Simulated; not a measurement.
The numbers below are computed, except where a source is named.
Cm XXXII, 65 electrons, occupied as [Kr] 4d10 4f14 5s2 5p3 (the NIST ground configuration). Code: a radial shooting solver on a logarithmic mesh with Libxc functionals. Model: Dirac Kohn-Sham, BLYP, spin-unpolarised, spherical densities, finite nucleus; open shells fill j = l - 1/2 first; Fermi nuclear charge, rms radius 5.8153 fm.

Normalised radial functions P(r) = r R(r) (large component), r in bohr:

```
   r/bohr * 4f7/2 (the largest magnitude, 1.86, reaches the edge; | marks zero)
 0.001487 *
 0.001921 *
 0.002501 *
 0.003256 *
  0.00424 *
 0.005477 *
 0.007132 *
 0.009287 *
    0.012 *
  0.01562 *
  0.02034 *
  0.02628 *
  0.03421 |*
  0.04455 | *
  0.05801 |    *
  0.07494 |        *
  0.09758 |                *
   0.1271 |                           *
   0.1641 |                                        *
   0.2137 |                                                   *
   0.2783 |                                                      *
   0.3595 |                                               *
   0.4681 |                                *
   0.6095 |               *
   0.7936 |     *
    1.025 |*
    1.335 *
    1.738 *
```

4f7/2: eigenvalue -1316.2 eV, 0 radial nodes, <r> = 0.320 bohr, 90 % of the charge inside 0.488 bohr.

Cost: the run behind this took 0.18 s (wall time) on one thread (processor not recorded).
